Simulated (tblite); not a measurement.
Parent: `[F:1][Si@@H:2]1[CH2:3][CH2:4][C:5](=[S:6])[CH2:7]1` with F1–Si2–C3–C4 -103°, Si2–C3–C4–C5 -30°, C3–C4–C5–S6 -134°, C4–C5–C7–Si2 -33°, C4H7FSSi.

Structures optimised with GFN2-xTB, isolated species. One conformer each, not checked by frequencies here.

```
coordinate of the parent    value
                  F1–Si2  1.618 Å
                  Si2–C3  1.903 Å
                   C3–C4  1.540 Å
                   C4–C5  1.497 Å
                   C5=S6  1.621 Å
                   C5–C7  1.489 Å
                  Si2–C7  1.906 Å
               F1–Si2–C3   111.0°
               F1–Si2–C7   109.8°
               C3–Si2–C7    93.8°
               Si2–C3–C4   105.4°
                C3–C4–C5   108.9°
                C4–C5–S6   123.5°
                C4–C5–C7   112.9°
                S6–C5–C7   123.6°
               Si2–C7–C5   104.4°
```

Problem. How does the shared frame change in `[CH:1]#[C:2][C@@H:3]1[CH2:4][Si@@H:5]([F:6])[CH2:7][C:8]1=[S:9]` with C2–C3–C4–Si5 -82°, C3–C4–Si5–F6 -130°, C4–Si5–C7–C8 -7°, Si5–C7–C8–S9 -147°, C6H7FSSi? Atoms pair as F1 = F6, Si2 = Si5, C3 = C4, C4 = C3, C5 = C8, S6 = S9, C7 = C7 (parent first).

Solution. 
| parent | relative | value in the relative | change |
| --- | --- | --- | --- |
| F1–Si2 | F6–Si5 | 1.615 Å | -0.003 |
| Si2–C3 | Si5–C4 | 1.901 Å | -0.002 |
| C3–C4 | C4–C3 | 1.543 Å | +0.003 |
| C4–C5 | C3–C8 | 1.510 Å | +0.013 |
| C5=S6 | C8=S9 | 1.619 Å | -0.002 |
| C5–C7 | C8–C7 | 1.490 Å | +0.001 |
| Si2–C7 | Si5–C7 | 1.907 Å | +0.001 |
| F1–Si2–C3 | F6–Si5–C4 | 110.4° | -0.6 |
| F1–Si2–C7 | F6–Si5–C7 | 110.8° | +1.0 |
| C3–Si2–C7 | C4–Si5–C7 | 93.9° | +0.1 |
| Si2–C3–C4 | Si5–C4–C3 | 104.5° | -0.9 |
| C3–C4–C5 | C4–C3–C8 | 107.7° | -1.2 |
| C4–C5–S6 | C3–C8–S9 | 123.0° | -0.5 |
| C4–C5–C7 | C3–C8–C7 | 112.6° | -0.3 |
| S6–C5–C7 | S9–C8–C7 | 124.3° | +0.7 |
| Si2–C7–C5 | Si5–C7–C8 | 104.7° | +0.3 |

Of the parent's bonds, C4–C5 changes most (+0.013 Å). Bonds of the relative outside the shared frame: C1≡C2 1.197, C2–C3 1.452 Å. Point group C1 → C1.

Problem. How does the shared frame change in `[CH3:1][CH:2]([CH3:3])[C@@H:4]1[CH2:5][Si@H:6]([F:7])[CH2:8][C:9]1=[S:10]` with C1–C2–C4–C5 67°, C2–C4–C5–Si6 -133°, C4–C5–Si6–F7 134°, C5–Si6–C8–C9 -29°, Si6–C8–C9–S10 -148°, C7H13FSSi? Atoms pair as F1 = F7, Si2 = Si6, C3 = C5, C4 = C4, C5 = C9, S6 = S10, C7 = C8 (parent first).

Solution. 
| parent | relative | value in the relative | change |
| --- | --- | --- | --- |
| F1–Si2 | F7–Si6 | 1.618 Å | 0.000 |
| Si2–C3 | Si6–C5 | 1.897 Å | -0.006 |
| C3–C4 | C5–C4 | 1.541 Å | +0.001 |
| C4–C5 | C4–C9 | 1.505 Å | +0.008 |
| C5=S6 | C9=S10 | 1.626 Å | +0.005 |
| C5–C7 | C9–C8 | 1.485 Å | -0.004 |
| Si2–C7 | Si6–C8 | 1.899 Å | -0.007 |
| F1–Si2–C3 | F7–Si6–C5 | 110.9° | -0.1 |
| F1–Si2–C7 | F7–Si6–C8 | 110.8° | +1.0 |
| C3–Si2–C7 | C5–Si6–C8 | 92.1° | -1.7 |
| Si2–C3–C4 | Si6–C5–C4 | 107.0° | +1.6 |
| C3–C4–C5 | C5–C4–C9 | 111.2° | +2.3 |
| C4–C5–S6 | C4–C9–S10 | 121.5° | -2.0 |
| C4–C5–C7 | C4–C9–C8 | 115.8° | +2.9 |
| S6–C5–C7 | S10–C9–C8 | 122.7° | -0.9 |
| Si2–C7–C5 | Si6–C8–C9 | 104.2° | -0.2 |

Of the parent's bonds, C4–C5 and Si2–C7 change most and about equally (-0.007 to +0.008 Å). Bonds of the relative outside the shared frame: C1–C2 1.527, C2–C3 1.526, C2–C4 1.550 Å. Point group C1 → C1.

All values are computed, not measured.

Run times: 3 timed runs behind this (GFN2-xTB geometry optimisation; inputs of 14 to 23 atoms) needed 0.84 to 2.5 s of wall time each, on one thread of Arm Neoverse N1. The hosts were shared, so the times are rough.
